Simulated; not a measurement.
All-electron atom: Cm II in [Rn] 5f7 7s1 6d1 (not the ground configuration).

All-electron calculation, Dirac Kohn-Sham, exchange-only PBE, spin-unpolarised, spherical densities, finite nucleus; open shells fill j = l - 1/2 first; Fermi nuclear charge, rms radius 5.8153 fm. Program: a radial shooting solver on a logarithmic mesh with Libxc functionals.

Energy parts (hartree):
total: -31333.2561
kinetic: 39259.6847
electron-nucleus: -81665.1521
Hartree: 11584.1318
exchange: -511.9204

Orbitals (lengths in bohr, moments of r in powers of bohr):
| orbital | occ. | eigenvalue (hartree) | <r^2> | <r> | <r^4> | small-component weight |
|---|---|---|---|---|---|---|
| 1s1/2 | 2 | -4717.432 | 0.0002319 | 0.01281 | 1.560e-07 | 1.41e-01 |
| 2s1/2 | 2 | -895.8521 | 0.003390 | 0.05290 | 0.00002069 | 3.34e-02 |
| 2p1/2 | 2 | -866.2534 | 0.002309 | 0.04254 | 0.00001164 | 3.37e-02 |
| 2p3/2 | 4 | -692.0911 | 0.003469 | 0.05333 | 0.00002368 | 2.79e-02 |
| 3s1/2 | 2 | -229.4409 | 0.02196 | 0.1380 | 0.0007344 | 1.16e-02 |
| 3p1/2 | 2 | -215.6914 | 0.01961 | 0.1292 | 0.0006163 | 1.15e-02 |
| 3p3/2 | 4 | -175.1165 | 0.02568 | 0.1486 | 0.001033 | 9.84e-03 |
| 3d3/2 | 4 | -153.2446 | 0.01916 | 0.1278 | 0.0006460 | 9.74e-03 |
| 3d5/2 | 6 | -145.2148 | 0.02076 | 0.1334 | 0.0007468 | 9.33e-03 |
| 4s1/2 | 2 | -60.10747 | 0.1009 | 0.2987 | 0.01458 | 4.26e-03 |
| 4p1/2 | 2 | -53.77875 | 0.09999 | 0.2962 | 0.01465 | 4.17e-03 |
| 4p3/2 | 4 | -42.97315 | 0.1265 | 0.3337 | 0.02327 | 3.52e-03 |
| 4d3/2 | 4 | -32.88733 | 0.1245 | 0.3287 | 0.02380 | 3.30e-03 |
| 4d5/2 | 6 | -30.92915 | 0.1327 | 0.3397 | 0.02697 | 3.15e-03 |
| 4f5/2 | 6 | -17.64836 | 0.1232 | 0.3250 | 0.02669 | 2.81e-03 |
| 4f7/2 | 8 | -17.11968 | 0.1272 | 0.3304 | 0.02833 | 2.75e-03 |
| 5s1/2 | 2 | -13.81611 | 0.4219 | 0.6142 | 0.2490 | 1.43e-03 |
| 5p1/2 | 2 | -11.26949 | 0.4533 | 0.6353 | 0.2924 | 1.33e-03 |
| 5p3/2 | 4 | -8.57862 | 0.5739 | 0.7150 | 0.4695 | 1.10e-03 |
| 5d3/2 | 4 | -4.83258 | 0.7088 | 0.7900 | 0.7557 | 8.93e-04 |
| 5d5/2 | 6 | -4.43082 | 0.7594 | 0.8177 | 0.8697 | 8.41e-04 |
| 5f5/2 | 6 | -0.44865 | 1.844 | 1.222 | 7.721 | 4.16e-04 |
| 5f7/2 | 1 | -0.39801 | 1.987 | 1.264 | 9.283 | 3.95e-04 |
| 6s1/2 | 2 | -2.22211 | 2.039 | 1.351 | 5.991 | 3.50e-04 |
| 6p1/2 | 2 | -1.46985 | 2.552 | 1.506 | 9.734 | 2.80e-04 |
| 6p3/2 | 4 | -1.03725 | 3.503 | 1.762 | 18.66 | 2.03e-04 |
| 6d3/2 | 1 | -0.26942 | 9.535 | 2.838 | 169.1 | 7.53e-05 |
| 6d5/2 | 0 | -0.24586 | 10.86 | 3.027 | 219.5 | 6.54e-05 |
| 7s1/2 | 1 | -0.33823 | 14.86 | 3.636 | 333.2 | 4.55e-05 |

The highest occupied level is 6d3/2 at -7.331 eV. The density falls to 0.001 e/bohr^3 at r = 4.67 bohr.

Run on one thread of a shared host, so times are rough (AMD EPYC 7R43 64-Core Processor): 0.19 s of CPU time, 0.19 s wall, 15 iterations on 2398 mesh points.
